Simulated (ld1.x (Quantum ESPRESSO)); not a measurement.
**Scattering properties, TM potential for vanadium (V)**

V (Z = 23), norm-conserving Troullier–Martins (Kleinman–Bylander form), made with ld1.x (Quantum ESPRESSO) 7.5 (PBE, scalar-relativistic). Core [Ar], reference 3d3 4s2 4p0. Waves: 4s (bound): rc 3.66 bohr; 3d (bound): rc 1.65 bohr; 4p (bound, empty): rc 3.90 bohr. Local part: the p channel. Core correction: a·sin(br)/r model core inside 1.60 bohr.

The phase is arctan(r·u′/u) with u = r·R(r), unwrapped; energies in Ry, scanned from -2 to 5 Ry. A pole is an energy at which the radial function vanishes at the test radius. The pseudo phase is shifted by a multiple of π to meet the all-electron one at the reference energy, and phase errors are pseudo minus all-electron; the curves can meet again beyond the range given. Levels narrower than the energy grid can be missing from the lists of poles.

```
channel  radius (bohr)  reference energy (Ry)  poles, all-electron  poles, pseudo  unbroken range about the reference energy with phases within 0.05 rad  phase error 1 Ry above the reference energy (rad)
      s           4.25                  -0.35          -0.03, 2.64    -0.01, 3.93                                                              below 0.5                                             +0.090
      p           4.25                  -0.11           0.45, 3.21     0.44, 2.76                                                              below 1.1                                             -0.023
      d           4.25                  -0.38    -0.36, 1.35, 4.17    -0.36, 1.66                                                              below 0.2                                             +0.311
```

Phases in the d channel:

| E (Ry) | all-electron | pseudo |
| --- | --- | --- |
| -2.00 | 1.405 | 1.405 |
| -1.52 | 1.381 | 1.381 |
| -1.04 | 1.341 | 1.341 |
| -0.56 | 1.229 | 1.231 |
| -0.08 | -1.945 | -1.933 |
| 0.40 | -2.920 | -2.650 |
| 0.88 | -4.491 | -4.366 |
| 1.36 | -4.714 | -4.641 |
| 1.84 | -4.845 | -4.746 |
| 2.32 | -5.134 | -4.834 |
| 2.80 | -7.266 | -4.989 |
| 3.28 | -7.705 | -5.952 |
| 3.76 | -7.805 | -7.533 |
| 4.24 | -7.861 | -7.727 |
| 4.72 | -7.912 | -7.798 |

The run behind this took 4 s of wall time on one thread (processor not recorded).
